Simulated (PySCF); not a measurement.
# Finite-field polarisability of As(2+) (arsenic, charge +2)

[Ar] 3d10 4s2 4p1, 2P determinant. Computed with PySCF 2.14 in aug-cc-pVTZ-DK (7s6p4d2f, 59 functions), with scalar relativity by spin-free X2C-1e. Frozen: [Ar] 3d10. Energy changes in a uniform field (μhartree):

```csv
axis,F (au),HF,MP2,CCSD,CCSD(T)
x,0.0043,-100.462,-98.491,-97.658,-97.613
x,0.0086,-401.877,-393.998,-390.662,-390.484
y,0.0043,-99.316,-97.723,-97.105,-97.095
y,0.0086,-397.386,-391.015,-388.543,-388.502
```

By symmetry the remaining axis equals x.

Problem. Derive α along x at CCSD(T) from the two fields.

Solution. With ΔE = −αF²/2 − γF⁴/24, α = −(16 ΔE(F) − ΔE(2F))/(6F²) = 10.56 bohr³.

Problem. And the mean polarisability at each level?

Solution. The components xx, yy, zz at CCSD(T) are 10.56, 10.50, 10.56, the third axis being equal by symmetry to one of the two computed. Means: HF 10.82, MP2 10.63, CCSD 10.54, CCSD(T) 10.54 bohr³.
